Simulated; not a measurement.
Results of a calculation; reference values are marked as such.
Initial-state core-level shifts of the nobelium ion No+ when its valence configuration changes from [Rn] 5f14 7s1. Level of theory: scalar-relativistic Kohn-Sham, r2SCAN, spin-polarised, spherical densities, finite nucleus; open shells are filled with parallel spins first (spin-orbit coupling, left out, can overturn this in heavy ions); meta-GGA in the generalised Kohn-Sham scheme; Fermi nuclear charge, rms radius 5.9 fm (estimated from 0.836 A^(1/3) + 0.57 fm) (a radial shooting solver on a logarithmic mesh with Libxc functionals). Shifts are changes of the shell-averaged eigenvalues in eV (positive: less bound); the change of the density at the nucleus, which sets a Mossbauer isomer shift, is in e/bohr^3, on a base of 1.636e+07.

| valence | 3s | 4d | 4f | 5d | density at nucleus |
|---|---|---|---|---|---|
| 5f14 6d1 | +0.724 | +0.729 | +0.726 | +0.771 | -378 |
| 5f13.5 7s1 7p0.5 | -4.720 | -4.716 | -4.727 | -4.536 | +124 |
| 5f13 6d1 7p1 | -8.338 | -8.317 | -8.346 | -7.866 | -186 |
| 5f12 6d1 7s1 7p1 | -16.428 | -16.352 | -16.415 | -15.297 | +566 |
| 5f12 7s1 7p2 | -19.716 | -19.637 | -19.695 | -18.611 | +608 |
| 5f13 6d1 7s1 | -6.501 | -6.479 | -6.508 | -6.022 | +259 |
| 5f13 7s2 | -7.940 | -7.919 | -7.944 | -7.500 | +727 |
| 5f13 6d2 | -5.374 | -5.349 | -5.381 | -4.851 | -189 |
| 5f14 7s0.5 7p0.5 | -0.964 | -0.965 | -0.965 | -0.971 | -197 |

Time and hardware: 10 timed runs behind this needed 0.31 to 0.36 s of wall time each (median 0.34 s), on one thread of Arm Neoverse V2. The hosts were shared with other jobs.
